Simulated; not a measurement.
Born–Oppenheimer molecular dynamics of CO + H5NSi (9 atoms, charge 0, multiplicity 1). It starts from a relaxed structure.

The calculation used RKS B3LYP-D4/6-31G.

```
ensemble        : NVT, Langevin thermostat
time step       : 1 fs
steps asked     : 166
set temperature : 700 K
friction        : 0.05 /fs
seed            : 763236
```

First frame:

```xyz
9
Properties=species:S:1:pos:R:3
C -0.034 -0.897 -2.502
O -0.674 -0.054 -2.969
Si 0.317 0.768 0.936
N -0.263 -0.857 0.544
H 1.343 1.127 -0.102
H -0.825 1.748 0.888
H 0.966 0.909 2.293
H -1.110 -1.249 0.925
H 0.281 -1.496 -0.013
```

Q: What does the run give?

A: All steps were run.

```yaml
steps_done: 166
time_covered: 166 fs
mean_temperature_over_the_second_half: 556 K
spread_of_the_potential_energy_over_the_second_half: 10.9 meV per atom
mean_potential_energy_of_the_second_half_above_the_start: 43.6 meV per atom
```

The mean temperature of the second half is 21 % below the set value. A run of 0.17 ps of so small a system gives no equilibrium averages. Limits of this set-up: no polarisation functions.

Q: What happens to the structure?

A: The same pairs are bonded in the first frame and the last. Pairs count as bonded within 1.25 times the sum of covalent radii (0.12 Å more for H–H). This is one draw of velocities; another would differ in detail.

Q: How do temperature and energy run in time?

A: 
```json
{"time (fs)": "0", "T (K)": "622", "potential energy less start (eV)": "0.000"}
{"time (fs)": "13", "T (K)": "568", "potential energy less start (eV)": "0.340"}
{"time (fs)": "26", "T (K)": "435", "potential energy less start (eV)": "0.344"}
{"time (fs)": "39", "T (K)": "448", "potential energy less start (eV)": "0.516"}
{"time (fs)": "52", "T (K)": "409", "potential energy less start (eV)": "0.289"}
{"time (fs)": "65", "T (K)": "363", "potential energy less start (eV)": "0.377"}
{"time (fs)": "78", "T (K)": "581", "potential energy less start (eV)": "0.582"}
{"time (fs)": "91", "T (K)": "739", "potential energy less start (eV)": "0.396"}
{"time (fs)": "104", "T (K)": "621", "potential energy less start (eV)": "0.588"}
{"time (fs)": "117", "T (K)": "489", "potential energy less start (eV)": "0.293"}
{"time (fs)": "130", "T (K)": "517", "potential energy less start (eV)": "0.278"}
{"time (fs)": "143", "T (K)": "366", "potential energy less start (eV)": "0.382"}
{"time (fs)": "156", "T (K)": "685", "potential energy less start (eV)": "0.391"}
```

Run time: 4.4 min on 1 thread of INTEL(R) XEON(R) PLATINUM 8581C CPU @ 2.10GHz (Emerald Rapids), on a shared host, peak memory 0.13 GiB.
